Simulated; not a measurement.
`OC(F)([SiH3])Cl` + `O[SiH2]N[SiH2]Cl` → `[SiH3][SiH2]N[SiH2]Cl` + `OC(O)(F)Cl`  (formal exchange of groups at the Si–C bond)

Program: an electronic-structure code. Geometries: PBE0-D4/def2-TZVP. ΔE: electronic, gas phase. CBS: MP2 limit from def2 TZ/QZ plus the TZ coupled-cluster correction, frozen cores. DFT in def2-TZVPP. B3LYP here is the variant with VWN-RPA as its local correlation; programs differ in this. Each species was taken in one conformer, which may not be the lowest.

```
          level  ΔE (kJ/mol)  difference from CCSD(T)/CBS
      r2SCAN-D4        120.2                        -12.7
        PBE0-D4        107.9                        -25.0
         B2PLYP        136.2                          3.3
            PBE        111.5                        -21.4
         r2SCAN        121.2                        -11.7
          B3LYP        133.6                          0.7
 MP2/def2-TZVPP        137.5                          4.6
CCSD/def2-TZVPP        127.1                         -5.8
 MP2/def2-QZVPP        142.5                          9.6
   HF/CBS(def2)        137.2                          4.3
    CCSD(T)/CBS        132.9                            0
```

Largest T1 diagnostic among the species: 0.012.

The D4 term adds −4.7 kJ/mol with B3LYP and −2.9 kJ/mol with PBE0; it sums over pairs of atoms, weighted by their polarisabilities, and B3LYP, whose exchange is more repulsive, gets the larger term.

CCSD(T)/CBS has its own doubt, a few kJ/mol and more with outer-core shells, so smaller differences from it don't rank the levels.

Wall-clock times of runs on species here (7 to 13 atoms): PBE0-D4/def2-TZVPP single point (4 runs), 2.4 to 8 s each; MP2/def2-QZVPP single point (4 runs), 15 to 43 s each; PBE0-D4/def2-TZVP relaxation (4 runs), 24 to 84 s each; PBE0-D4/def2-TZVP vibrational analysis (3 runs), 97 s to 6.3 min each. They ran on 2 to 4 threads of various AMD EPYC, Arm Neoverse and Intel Xeon processors (where recorded). Some hosts were shared, so the times are rough. The program was a development build.
